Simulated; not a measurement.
A set of 12 reactions (group exchange), with CCSD(T)/CBS values in kJ/mol:

| reaction | ΔE |
| --- | --- |
| `N=C=N[SiH2][GaH2]` + `COC` → `[SiH3][GaH2]` + `COCN=C=N` | 113.0 |
| `OCS[SiH3]` + `[NH2][GaH][SiH3]` → `[NH2][GaH][SiH2][SiH3]` + `OCS` | 50.6 |
| `N=C[SiH2]CBr` + BH₃ → `B[SiH2]CBr` + `C=N` | 9.4 |
| `S=C[CH2][GeH3]` + `O[SiH](F)[AlH2]` → `F[SiH]([AlH2])[GeH3]` + `OCC=S` | 165.2 |
| `[AlH2][BH][Al]([Cl])[Br]` + `CCCF` → `FC[BH][AlH2]` + `C[CH2][Al]([Cl])[Br]` | -37.6 |
| `[F][Ge]([F])([F])[SH]` + CH₄ → `[CH3][Ge]([F])([F])[F]` + H₂S | 32.1 |
| `[OH][Ti]([OH])([OH])[SH]` + `C#C` → `C#[C][Ti]([OH])([OH])[OH]` + H₂S | 62.2 |
| `CO[SiH2]N[SiH2]F` + BH₃ → `B[SiH2]N[SiH2]F` + CH₃OH | 132.9 |
| `Cl[CH]([GeH3])Br` + `B[CH2][AlH2]` → `B[CH2][AlH][GeH3]` + `ClCBr` | -47.2 |
| `CC[SiH2]F` + `[SiH3]CC=S` → `C[SiH2]CC=S` + `C[SiH2]F` | -56.3 |
| `C#[C][Al]([CH3])[C]#C` + `C#C` → `C#[C][Al]([C]#C)[C]#C` + CH₄ | -66.2 |
| `CC(Cl)BS` + CH₄ → `CBC(C)Cl` + H₂S | 87.1 |

Isolated molecules relaxed with PBE0-D4/def2-TZVP; ΔE leaves out vibrations. CCSD(T)/CBS is the MP2 limit (def2-TZVPP, def2-QZVPP) plus CCSD(T) − MP2 in def2-TZVPP, frozen cores. This one scheme is used for every species. DFT in def2-TZVPP. B3LYP here is the variant with VWN-RPA as its local correlation; programs differ in this. For Br, Ga, Ge, Ti outer-core shells are correlated without core-valence functions, which leaves a few kJ/mol of doubt a bond. Scalar relativity is left out up to krypton. One conformer a species, not always the lowest. Close contacts that the SMILES don't draw, and that count in the energies: Al···F 2.14 Å in `FC[BH][AlH2]`; Cl···B 2.30 Å in `CBC(C)Cl`.

Question: Give the mean, mean absolute and largest difference (level minus CCSD(T)/CBS, kJ/mol) for: PBE-D4, PBE0-D4, B3LYP-D4, ωB97X-V, B2PLYP, PBE, r2SCAN, HF/def2-TZVPP, SCS-MP2/def2-TZVPP, CCSD(T)/def2-TZVPP, SCS-MP2/def2-QZVPP, HF/CBS(def2), MP2/CBS(def2), CCSD/CBS(def2). (Estimate.)

Answer: Computed: 
```tsv
level	mean	mean absolute	largest
PBE-D4	-6.7	9.9	-33.8
PBE0-D4	-4.6	7.5	-24.2
B3LYP-D4	-0.4	2.9	-11.0
ωB97X-V	-1.8	3.0	-11.2
B2PLYP	0.9	2.5	6.6
PBE	-7.3	10.4	-34.8
r2SCAN	-3.3	6.1	-17.3
HF/def2-TZVPP	5.5	9.4	36.7
SCS-MP2/def2-TZVPP	3.5	5.2	12.8
CCSD(T)/def2-TZVPP	-0.8	1.9	-4.6
SCS-MP2/def2-QZVPP	4.2	5.4	13.4
HF/CBS(def2)	5.9	9.7	38.9
MP2/CBS(def2)	4.3	6.6	15.0
CCSD/CBS(def2)	0.3	2.0	4.5
```

The largest T1 diagnostic in the set is 0.025, for `[OH][Ti]([OH])([OH])[SH]` (customary mark 0.02).

CCSD(T)/CBS is a level of theory with its own doubt, and the functionals carry their triple-zeta basis error, so these figures describe this set and don't rank the functionals.

Wall times of runs on species here (3 to 14 atoms): PBE-D4/def2-TZVPP single point (42 runs), 0.2 to 5.5 s each on 2 to 8 threads, plus one NVIDIA H100 GPU for one of the runs; wB97X-V/def2-TZVPP single point (42 runs), 0.45 to 18 s each on 2 to 8 threads, plus one NVIDIA H100 GPU for one of the runs; MP2/def2-QZVPP single point (35 runs), 4 to 51 s each on 2 to 8 threads, plus one NVIDIA H100 GPU for 2 of the runs; PBE0-D4/def2-TZVP vibrational analysis (34 runs), 1.7 s to 5.9 min each on 2 to 8 threads, plus one NVIDIA H100 GPU for 2 of the runs. They ran on various AMD EPYC, Arm Neoverse and Intel Xeon processors (where recorded). Some hosts and some GPUs were shared, and the program was a development build.
